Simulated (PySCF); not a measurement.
# AsAt and its ions

PBE0; basis As cc-pVDZ-PP with ECP10, At cc-pVDZ-PP with ECP60; scalar-relativistic core potentials; PySCF 2.14. Neutral (UKS): triplet (π ↑↑), Re = 2.600 Å, ωe = 228 cm⁻¹, De = 2.14 eV, HOMO -6.39 eV, LUMO -2.90 eV.

AsAt⁺ (UKS): doublet (π ↑), Re = 2.474 Å, ωe = 277 cm⁻¹. The energies at the minima are -594.92172 hartree for AsAt and -594.60940 for AsAt⁺.

Question: Work out the adiabatic ionisation energy, without and with harmonic zero-point energies (1 hartree = 27.2114 eV, 1 eV = 8065.5 cm⁻¹), and the change of the bond length.

Answer: At PBE0: 0.31232 hartree = 8.499 eV between the minima; the zero-point term (277.0 − 228.0)/2 cm⁻¹ = +0.003 eV makes it 8.502 eV. Re changes by -12.6 pm against the neutral. The electron leaves a π orbital, and the shorter bond of the ion fits an antibonding orbital, or a change in how ionic the bond is.

These are scalar-relativistic numbers at best; spin–orbit coupling would shift them, the dissociation energy most. States were picked by a PBE0 search and need not be the measured ground states.
